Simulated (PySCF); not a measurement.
Spectra and structures to be paired. Computed, not measured: PySCF, TDDFT wB97X-D/def2-SVPD, vertical, gas phase, core orbitals frozen in the response. Geometries: PBE0-D3(BJ)/def2-SVP; one conformer of each isolated species. Triplets are in the Tamm–Dancoff approximation. Relativistic effects are left out although some hold elements past zinc. Ions are computed without counter-ions or solvent.

A. `FC1=CN=NN=C1`
B. `Cc1cn(C(C)C)cp1`
C. `CB(Cl)Cl`
D. `C(/C)(Cl)=C(/[Se]/C(=C(/Cl)C)C)C`
E. `[NH3]->[Cu+]<-[NH3]`

Lowest singlet levels (six at most, fewer where fewer were computed) with oscillator strengths:

1. 228 nm (f 0.125); 221 nm (f 0.020); 203 nm (f 0.000); 202 nm (f 0.013); 196 nm (f 0.153); 194 nm (f 0.023); T1 3.61 eV
2. 199 nm (f 0.000); 196 nm (f 0.001); 169 nm (f 0.146); 152 nm (f 0.098); 149 nm (f 0.001); 147 nm (f 0.048); T1 6.00 eV
3. 267 nm (f 0.001); 245 nm (f 0.188); 221 nm (f 0.049); 207 nm (f 0.250); 205 nm (f 0.012); 201 nm (f 0.005); T1 3.82 eV
4. 207 nm (f 0.000 summed over 2 states); 204 nm (f 0.000 summed over 3 states); 189 nm (f 0.200 summed over 2 states); 177 nm (f 0.000 summed over 2 states); 174 nm (f 0.000 summed over 2 states); 173 nm (f 0.000); T1 4.93 eV
5. 305 nm (f 0.005); 300 nm (f 0.000); 284 nm (f 0.005); 283 nm (f 0.000); 209 nm (f 0.020); 185 nm (f 0.049); T1 3.03 eV

Problem. Match each spectrum to its molecule.

Solution. 1 = B, 2 = C, 3 = D, 4 = E, 5 = A.
- A: S1 at 4.06 eV, HOMO→LUMO+1 (98%); Löwdin shares by element: HOMO nitrogen 88%, carbon 5% or more; LUMO carbon 44% or more, nitrogen 37% or more (atoms not listed hold the other 19%); HOMO -9.69 and LUMO -0.38 eV; point group C2v, 2 of its 6 listed states under f = 0.0005.
- B: S1 at 5.44 eV, HOMO→LUMO (90%); Löwdin shares by element: HOMO phosphorus 37%, carbon 36% or more, nitrogen 13%; LUMO carbon 36% or more, phosphorus 35%, nitrogen 15%; HOMO -7.84 and LUMO 1.64 eV; point group Cs, 1 of its 6 listed states under f = 0.0005.
- C: S1 at 6.24 eV, HOMO→LUMO (99%); Löwdin shares by element: HOMO chlorine 93%; LUMO boron 46%, chlorine 36%, carbon 12%; HOMO -10.91 and LUMO 0.51 eV.
- D: S1 at 4.64 eV, HOMO→LUMO (86%); Löwdin shares by element: HOMO selenium 45%, carbon 26% or more (atoms not listed hold the other 29%); LUMO carbon 34% or more, selenium 33% (atoms not listed hold the other 33%); HOMO -8.07 and LUMO 1.14 eV.
- E: S1 at 5.98 eV, HOMO-3→LUMO (82%); for S1 the Löwdin share of copper is 95% in HOMO-3 and 63% in LUMO (metal-centred by this measure); HOMO -13.74 and LUMO -3.06 eV.

Timing: 5 timed runs behind this (TDDFT wB97X-D/def2-SVPD; inputs of 7 to 23 atoms) took 6.2 s to 9.5 min of wall time each (median 41 s), on one thread of various AMD EPYC and Arm Neoverse processors (where recorded). Some hosts were shared, so the times are rough.
